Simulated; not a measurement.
Results of a calculation; reference values are marked as such.
Problem. Isoelectronic series with 91 electrons, each ion in its NIST ground configuration. Level of theory: scalar-relativistic Kohn-Sham, SCAN, spin-polarised, spherical densities, finite nucleus; open shells are filled with parallel spins first (spin-orbit coupling, left out, can overturn this in heavy ions); meta-GGA in the generalised Kohn-Sham scheme; Fermi nuclear charge, rms radius of each element as measured or else 0.836 A^(1/3) + 0.57 fm (a radial shooting solver on a logarithmic mesh with Libxc functionals). Total energies (hartree) and mean radii <r> (bohr):

| ion | configuration | E (hartree) | 5f up | 6p down | 6p up | 6s down |
|---|---|---|---|---|---|---|
| Pa | [Rn] 5f2 6d1 7s2 | -27194.7388 | 1.601 | 1.862 | 1.882 | 1.522 |
| Cm5+ | [Rn] 5f5 | -31199.2373 | 1.099 | 1.566 | 1.557 | 1.318 |
| Sg15+ | [Rn] 5f5 | -40385.1063 | 0.7284 | 1.107 | 1.105 | 0.9663 |

Estimate the row of Md10+ ([Rn] 5f5).

Solution. E (hartree) -35585.7675; 5f up 0.8616; 6p down 1.290; 6p up 1.285; 6s down 1.115.

Cost: 4 timed runs behind this needed 0.36 to 1.5 s of wall time each, on one thread (processor not recorded).
